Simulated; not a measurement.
Neutral lawrencium inside a hard spherical wall (all orbitals vanish at R), configuration held at [Rn] 5f14 7s2 7p1 and not refilled when levels cross. Calculated with a radial shooting solver on a logarithmic mesh with Libxc functionals: scalar-relativistic Kohn-Sham, LDA (Slater exchange, VWN5 correlation), spin-polarised, spherical densities, finite nucleus; open shells are filled with parallel spins first (spin-orbit coupling, left out, can overturn this in heavy ions); Fermi nuclear charge, rms radius 5.95 fm (estimated from 0.836 A^(1/3) + 0.57 fm). Eigenvalues in eV for spin up, with the zero of energy where the potential of the charges vanishes at infinity; a dash marks a level that is unbound or too diffuse for the functional's potential to be trusted. A positive occupied level is held by the wall or, in an anion where self-interaction has pushed it up, behind a barrier. The pressure on the wall is -dE/dV.

| R (bohr) | E (hartree) | kinetic (hartree) | e(6p) | e(5f) | e(7s) | e(6d, empty) | e(7p) | e(6f, empty) | pressure (GPa) |
|---|---|---|---|---|---|---|---|---|---|
| free | -37474.2223 | 46563.810 | -32.639 | -14.498 | -6.889 | -3.294 | -2.150 | - | 0 |
| 15 | -37474.2221 | 46563.811 | -32.623 | -14.482 | -6.876 | -3.280 | -2.137 | 1.709 | 0.00100 |
| 8 | -37474.1965 | 46563.951 | -31.754 | -13.598 | -6.240 | -2.540 | -1.092 | 5.898 | 0.760 |
| 7 | -37474.1630 | 46564.121 | -31.100 | -12.924 | -5.715 | -1.955 | -0.115 | 7.948 | 2.44 |
| 6 | -37474.0773 | 46564.521 | -29.931 | -11.709 | -4.608 | -0.834 | 1.930 | 11.326 | 8.73 |
| 5 | -37473.8399 | 46565.527 | -27.858 | -9.507 | -2.020 | 1.425 | 6.557 | 17.362 | 36.4 |
| 4 | -37473.0834 | 46568.519 | -23.912 | -5.135 | 5.082 | 6.561 | 18.482 | 29.509 | 197 |
| 3.5 | -37472.0914 | 46572.400 | -20.201 | -0.926 | 13.504 | 11.911 | 31.659 | 40.810 | 541 |
| 2 | -37446.6403 | 46665.618 | 39.605 | 54.813 | 170.25 | 97.752 | 233.04 | 176.08 | 35900 |
| 1.5 | -37377.5329 | 46898.650 | 173.41 | 143.37 | 477.51 | 271.77 | 589.03 | 390.19 | 287000 |

Timing: 10 timed runs behind this needed 0.33 to 0.42 s of wall time each (median 0.36 s), on one thread (processor not recorded).
